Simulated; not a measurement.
Species: Th77+. Configuration: [Ne] 3s2 3p1.

Calculated with a radial shooting solver on a logarithmic mesh with Libxc functionals: Dirac Kohn-Sham, PBE, spin-unpolarised, spherical densities, finite nucleus; open shells fill j = l - 1/2 first; Fermi nuclear charge, rms radius 5.7848 fm.

Energy parts (eV):
part                       energy
total                  -503668.32
kinetic                 643689.40
electron-nucleus      -1178581.19
Hartree                  36653.49
exchange-correlation     -5430.03

Orbitals (lengths in bohr, moments of r in powers of bohr; <r^-3> diverges for s and p1/2):
orbital,occ.,eigenvalue (eV),<r^-3>
1s1/2,2,-117091.7,-
2s1/2,2,-27378.73,-
2p1/2,2,-26760.01,-
2p3/2,4,-23235.61,33630
3s1/2,2,-11137.59,-
3p1/2,1,-10914.95,-
3p3/2,0,-9949.149,10050
3d3/2,0,-9679.938,1846
3d5/2,0,-9463.840,1440
4s1/2,0,-5953.559,-

The highest occupied level is 3p1/2 at -10915.0 eV. For comparison, the ionisation energy in NIST's Atomic Spectra Database is 10970 eV (theoretical). In exact Kohn-Sham theory the highest level is minus the ionisation energy, but local and semilocal functionals leave it too shallow, through self-interaction and a potential that decays too fast; potentials with the right tail come closer.

Beside tabulated values, note that spin-unpolarised runs miss the spin-polarisation part of the exchange energy of open shells.

Time and hardware: the run behind this took 0.05 s of wall time on one thread (processor not recorded).
